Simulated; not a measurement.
Task: Coulomb parameter of the 5f shell of neutral neptunium in the model configuration [Rn] 5f4.5 6d1 7s1.5, as a second difference U = [E(n + 0.25) + E(n - 0.25) - 2 E(n)] / (0.25)^2 with all orbitals relaxed. "Bare": the charge of the atom changes with n. "Screened": the 7s shell takes up the change at fixed total charge, which measures U(5f,5f) + U(7s,7s) - 2 U(5f,7s). Method: Dirac Kohn-Sham, PBEsol, spin-unpolarised, spherical densities, finite nucleus; open shells are shared between the two j in proportion to 2j + 1; Fermi nuclear charge, rms radius 5.7436 fm; computed with a radial shooting solver on a logarithmic mesh with Libxc functionals. Estimate both.

Result: U(bare) = 8.494 eV, U(screened by 7s) = 2.648 eV. The step up makes a negative ion, whose loosely bound charge lowers the bare value.

Run times: 5 timed runs behind this took 0.21 to 0.7 s of wall time each (median 0.21 s), on one thread (processor not recorded).
